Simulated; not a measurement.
Geometry (Å), basis aug-cc-pVDZ:
```xyz
9

C     -0.41243     1.13172     0.09550
C     -1.17432    -0.26707    -0.02011
C      0.23744    -0.10854    -0.10731
O      1.36601    -0.64794     0.00405
H     -0.24099     1.64341     1.03951
H     -0.60514     1.78075    -0.75352
H     -1.76007    -0.34684    -0.93085
H     -1.57584    -0.80209     0.83718
H      1.34983    -1.62838    -0.03318
```

Output of a run of the program:

```
WARN dft: RAYON_NUM_THREADS=4 ignored (pool sized by the plan → 4); use --threads N
Functional definition: HF
integrals: 0.33 GiB planned
1354 factors; integrals over basis functions are off by at most 7.1e-4 eV
mean field: 0.50 GiB planned
mean field evaluation 1: about -5194.3201 eV, gradient 4.6e1 eV
mean field evaluation 2: about -5194.3210 eV, gradient 4.6e1 eV
mean field evaluation 4: about -5199.0935 eV, gradient 3.7e0 eV
mean field evaluation 8: about -5199.1444 eV, gradient 2.7e-1 eV
mean field evaluation 16: about -5199.1367 eV, gradient 1.6e0 eV
mean field -5199.14498198 eV, -191.0650539808 hartree, gradient 1.2e-6 eV, S^2 0.000000; 0 other end points of the search recorded, 0 dependent functions left out
4 core orbitals not correlated
reference -5199.14498198 eV, -191.0650539808 hartree; 11, 11 occupied and 122, 122 virtual orbitals, 1354 factors
densities: 1.87 GiB planned
second order -16.03026161 eV of doubles, -0.00000000 eV of singles
coupled cluster: 0.99 GiB planned
cycle   1  -16.42101013 eV  change   -3.9e-1 eV  update   1.0e-1
cycle   2  -16.85685737 eV  change   -4.4e-1 eV  update   3.0e-2
cycle   3  -16.97606989 eV  change   -1.2e-1 eV  update   1.8e-2
cycle   4  -16.97019805 eV  change    5.9e-3 eV  update   5.1e-3
cycle   5  -16.96856738 eV  change    1.6e-3 eV  update   2.1e-3
cycle   6  -16.96890139 eV  change   -3.3e-4 eV  update   6.3e-4
cycle   7  -16.96852362 eV  change    3.8e-4 eV  update   2.4e-4
cycle   8  -16.96851543 eV  change    8.2e-6 eV  update   9.5e-5
cycle   9  -16.96856879 eV  change   -5.3e-5 eV  update   3.7e-5
cycle  10  -16.96855452 eV  change    1.4e-5 eV  update   1.8e-5
cycle  11  -16.96857013 eV  change   -1.6e-5 eV  update   9.3e-6
cycle  12  -16.96857498 eV  change   -4.8e-6 eV  update   3.6e-6
perturbative correction -0.62414848 eV, -0.0229370336 hartree
the calculation of the forces begins
Total energy: -5216.73770544 eV, -191.7115746430 hartree
Atom 0 at    -0.412425     1.131721     0.095497 Å, force    -0.284456     0.848655     0.187441 eV/Å
Atom 1 at    -1.174321    -0.267071    -0.020107 Å, force    -0.826120    -0.221820     0.090196 eV/Å
Atom 2 at     0.237437    -0.108537    -0.107314 Å, force     0.505017    -0.461765    -0.396716 eV/Å
Atom 3 at     1.366008    -0.647941     0.004049 Å, force     1.055372    -0.232120     0.134795 eV/Å
Atom 4 at    -0.240990     1.643409     1.039510 Å, force     0.064131     0.161283     0.393045 eV/Å
Atom 5 at    -0.605145     1.780752    -0.753518 Å, force    -0.074596     0.204605    -0.370532 eV/Å
Atom 6 at    -1.760071    -0.346838    -0.930846 Å, force    -0.193811    -0.001969    -0.393527 eV/Å
Atom 7 at    -1.575838    -0.802092     0.837185 Å, force    -0.129865    -0.194332     0.365908 eV/Å
Atom 8 at     1.349828    -1.628380    -0.033179 Å, force    -0.115672    -0.102537    -0.010609 eV/Å
Dipole moment:    -0.112570    -0.298908    -0.036168 e Å
```

Problem. Write an input that produces this run.

Solution. Several could match; the one computed here: 
Input:
```yaml
crystal:
  periodic: [false, false, false]
  atoms:
    - {symbol: C, position_ang: [-0.41242515, 1.13172067, 0.09549684]}
    - {symbol: C, position_ang: [-1.17432082, -0.26707102, -0.02010710]}
    - {symbol: C, position_ang: [0.23743747, -0.10853685, -0.10731364]}
    - {symbol: O, position_ang: [1.36600834, -0.64794088, 0.00404908]}
    - {symbol: H, position_ang: [-0.24098977, 1.64340885, 1.03950987]}
    - {symbol: H, position_ang: [-0.60514458, 1.78075226, -0.75351799]}
    - {symbol: H, position_ang: [-1.76007099, -0.34683833, -0.93084648]}
    - {symbol: H, position_ang: [-1.57583831, -0.80209227, 0.83718457]}
    - {symbol: H, position_ang: [1.34982802, -1.62838038, -0.03317929]}
basis:
  gaussian:
    orbitals: aug-cc-pVDZ
total_charge: 1
magnetization: {spin_polarized: false}
correlation: {method: ccsd_t, electrons: outside_noble_gas}
output: {forces: true}
```
